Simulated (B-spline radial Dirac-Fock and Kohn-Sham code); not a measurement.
## Ionisation of each subshell: Th

System: atomic thorium, configuration [Rn] 6d2 7s1 7p1 (not the ground configuration); nuclear rms radius 5.7848 fm (A = 232).

Input of the calculation (task.json; shells as n, l, electrons):

```json
{"items": [{
  "Z": 90,
  "q": 0,
  "cfg": [[1, 0, 2], [2, 0, 2], [2, 1, 6], [3, 0, 2], [3, 1, 6], [3, 2, 10], [4, 0, 2], [4, 1, 6], [4, 2, 10], [4, 3, 14], [5, 0, 2], [5, 1, 6], [5, 2, 10], [6, 0, 2], [6, 1, 6], [6, 2, 2], [7, 0, 1], [7, 1, 1]],
  "A": 232,
  "rrms": 5.7848,
  "do": ["binding"]
}]}
```

Run with: `python xray_run.py task.json out`

These are calculated numbers from a radial atomic solver; the model is ΔSCF Dirac-Fock with Breit, self-energy and vacuum polarisation, finite nucleus, configuration average. No correlation. Energies are counted from the vacuum level. Subshells whose hole state is unreliable or did not converge are left out.

All terms are in eV, carry their sign (relaxation lowers the binding energy) and add up to the binding energy; ⟨r⟩ is the mean radius of the orbital in the initial state.

| subshell | −ε (Koopmans) | relaxation | Gaunt | retardation | QED | binding energy | ⟨r⟩ (bohr) |
| --- | --- | --- | --- | --- | --- | --- | --- |
| K (1s) | 110436.7 | -103.35 | -491.75 | 47.31 | -236.80 | 109652.1 | 0.014 |
| L1 (2s) | 20642.5 | -62.08 | -58.89 | 4.51 | -38.59 | 20487.5 | 0.058 |
| L2 (2p1/2) | 19862.8 | -67.77 | -99.74 | 9.72 | -2.58 | 19702.5 | 0.048 |
| L3 (2p3/2) | 16425.8 | -62.08 | -63.92 | 15.02 | -4.88 | 16309.9 | 0.057 |
| M1 (3s) | 5256.1 | -35.17 | -11.38 | 0.84 | -9.06 | 5201.3 | 0.152 |
| M2 (3p1/2) | 4903.1 | -36.71 | -19.48 | 1.56 | -0.86 | 4847.6 | 0.143 |
| M3 (3p3/2) | 4107.3 | -33.59 | -11.99 | 2.99 | -1.28 | 4063.5 | 0.161 |
| M4 (3d3/2) | 3547.2 | -37.23 | -8.61 | 0.82 | 0.67 | 3502.8 | 0.139 |
| M5 (3d5/2) | 3385.2 | -36.19 | -5.97 | 0.90 | 0.26 | 3344.2 | 0.144 |
| N1 (4s) | 1367.1 | -16.37 | -2.46 | 0.17 | -2.36 | 1346.1 | 0.331 |
| N2 (4p1/2) | 1208.1 | -16.49 | -4.38 | 0.33 | -0.15 | 1187.4 | 0.330 |
| N3 (4p3/2) | 1000.4 | -14.86 | -2.38 | 0.69 | -0.27 | 983.5 | 0.365 |
| N4 (4d3/2) | 744.8 | -15.08 | -1.26 | 0.09 | 0.21 | 728.8 | 0.363 |
| N5 (4d5/2) | 706.1 | -14.59 | -0.65 | 0.11 | 0.11 | 691.1 | 0.374 |
| N6 (4f5/2) | 369.6 | -15.26 | 0.24 | -0.11 | 0.19 | 354.6 | 0.367 |
| N7 (4f7/2) | 359.8 | -15.00 | 0.52 | -0.10 | 0.15 | 345.4 | 0.372 |
| O1 (5s) | 316.0 | -6.90 | -0.44 | 0.02 | -0.54 | 308.2 | 0.702 |
| O2 (5p1/2) | 253.0 | -6.64 | -0.81 | 0.04 | 0.00 | 245.6 | 0.733 |
| O3 (5p3/2) | 205.5 | -5.97 | -0.36 | 0.13 | -0.03 | 199.3 | 0.808 |
| O4 (5d3/2) | 109.6 | -5.39 | -0.05 | -0.01 | 0.07 | 104.2 | 0.914 |
| O5 (5d5/2) | 102.4 | -5.20 | 0.05 | 0.00 | 0.05 | 97.35 | 0.941 |
| P2 (6p1/2) | 37.13 | -2.27 | -0.11 | 0.00 | 0.01 | 34.76 | 1.729 |
| P3 (6p3/2) | 28.53 | -1.91 | -0.03 | 0.02 | 0.00 | 26.61 | 1.940 |
| P4,5 (6d) | 7.00 | -0.89 | 0.02 | 0.00 | 0.01 | 6.13 | 3.060 |
| Q1 (7s) | 7.07 | -0.35 | 0.00 | 0.00 | -0.01 | 6.70 | 4.169 |
| Q2,3 (7p) | 3.26 | -0.08 | 0.00 | 0.00 | 0.00 | 3.19 | 6.368 |

For the deepest level, K (1s), the Breit terms make up -0.405 % of the binding energy, QED -0.216 % and orbital relaxation -0.094 %.

Spin-orbit splittings: 2p 3392.6 eV, 3p 784.1 eV, 3d 158.6 eV, 4p 203.8 eV, 4d 37.68 eV, 4f 9.24 eV, 5p 46.27 eV, 5d 6.87 eV.
